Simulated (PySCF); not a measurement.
H$_{6}$BP, charge +1, doublet, at a GFN2-xTB geometry (a state made from the parent by changing its charge; the spin is typed, not shown lowest); DF-HF/def2-SVP in PySCF.

The PySCF input:
```python
from pyscf import gto, scf

mol = gto.Mole()
mol.atom = '''
    B     0.45246787    1.03175198    0.70924270
    H     1.55663385    1.12076363    1.16677293
    H     0.54786695    1.94634000   -0.05385383
    H    -0.12513580    0.99820092    1.75477456
    P    -0.19992142   -0.43646577   -0.30320099
    H     0.47015962   -0.69637951   -1.47983857
    H    -1.50405231   -0.32751939   -0.73136377
    H    -0.20899039   -1.65317897    0.34530999
'''
mol.basis = 'def2-svp'
mol.charge = 1
mol.spin = 1
mol.verbose = 4
mol.build()

mf = scf.UHF(mol)
mf = mf.density_fit(auxbasis='def2-universal-jkfit')
mf.kernel()
```

Question: Write the output that PySCF gives for this input, abridged.

Answer: 
```
PySCF version 2.14.0

[INPUT] verbose = 4
[INPUT] num. atoms = 8
[INPUT] num. electrons = 25
[INPUT] charge = 1
[INPUT] spin (= nelec alpha-beta = 2S) = 1
[INPUT] symmetry False subgroup None
[INPUT] Mole.unit = angstrom
[INPUT] Symbol           X                Y                Z      unit          X                Y                Z       unit  Magmom
[INPUT]  1 B      0.452467870000   1.031751980000   0.709242700000 AA    0.855040354465   1.949728670678   1.340274458847 Bohr   0.0
[INPUT]  2 H      1.556633850000   1.120763630000   1.166772930000 AA    2.941611652727   2.117936311073   2.204881287256 Bohr   0.0
[INPUT]  3 H      0.547866950000   1.946340000000  -0.053853830000 AA    1.035318488201   3.678049545286  -0.101768989459 Bohr   0.0
[INPUT]  4 H     -0.125135800000   0.998200920000   1.754774560000 AA   -0.236472390378   1.886326356089   3.316043328754 Bohr   0.0
[INPUT]  5 P     -0.199921420000  -0.436465770000  -0.303200990000 AA   -0.377796730234  -0.824800768047  -0.572966831797 Bohr   0.0
[INPUT]  6 H      0.470159620000  -0.696379510000  -1.479838570000 AA    0.888472916630  -1.315966552659  -2.796489605868 Bohr   0.0
[INPUT]  7 H     -1.504052310000  -0.327519390000  -0.731363770000 AA   -2.842246942919  -0.618921947585  -1.382077222729 Bohr   0.0
[INPUT]  8 H     -0.208990390000  -1.653178970000   0.345309990000 AA   -0.394934599766  -3.124055488191   0.652541309176 Bohr   0.0

nuclear repulsion = 59.8538088613253
number of shells = 32
number of NR pGTOs = 102
number of NR cGTOs = 62
basis = def2-svp
ecp = {}

******** <class 'pyscf.df.df_jk.DFUHF'> ********
method = DFUHF
initial guess = minao
damping factor = 0
level_shift factor = 0
DIIS = <class 'pyscf.scf.diis.CDIIS'>
diis_start_cycle = 1
diis_space = 8
diis_damp = 0
SCF conv_tol = 1e-09
SCF conv_tol_grad = None
SCF max_cycles = 50
direct_scf = False
number electrons alpha = 13  beta = 12
Set gradient conv threshold to 3.16228e-05
******** <class 'pyscf.df.df.DF'> ********
auxbasis = def2-universal-jkfit
init E= -368.74414125097

cycle= 1 E= -368.329923745551  delta_E= 0.414  |g|= 0.265  |ddm|= 1.58
cycle= 2 E= -368.396455663441  delta_E= -0.0665  |g|= 0.0789  |ddm|= 0.407
cycle= 3 E= -368.402937964727  delta_E= -0.00648  |g|= 0.03  |ddm|= 0.133
cycle= 4 E= -368.404702203663  delta_E= -0.00176  |g|= 0.0136  |ddm|= 0.054
cycle= 5 E= -368.405347014092  delta_E= -0.000645  |g|= 0.00864  |ddm|= 0.0342
cycle= 6 E= -368.40576844295  delta_E= -0.000421  |g|= 0.00538  |ddm|= 0.0331
cycle= 7 E= -368.405989250519  delta_E= -0.000221  |g|= 0.00257  |ddm|= 0.0306
cycle= 8 E= -368.406034354859  delta_E= -4.51e-05  |g|= 0.000992  |ddm|= 0.016
cycle= 9 E= -368.406038680114  delta_E= -4.33e-06  |g|= 0.000313  |ddm|= 0.00519
cycle= 10 E= -368.406038983606  delta_E= -3.03e-07  |g|= 0.000105  |ddm|= 0.00133
cycle= 11 E= -368.406039010095  delta_E= -2.65e-08  |g|= 4.1e-05  |ddm|= 0.000327
cycle= 12 E= -368.406039014415  delta_E= -4.32e-09  |g|= 1.43e-05  |ddm|= 0.000159
cycle= 13 E= -368.406039014917  delta_E= -5.01e-10  |g|= 5.53e-06  |ddm|= 4.8e-05
Extra cycle  E= -368.406039014961  delta_E= -4.46e-11  |g|= 3.45e-06  |ddm|= 8.7e-06
converged SCF energy = -368.406039014961  <S^2> = 0.76920432  2S+1 = 2.019113
```
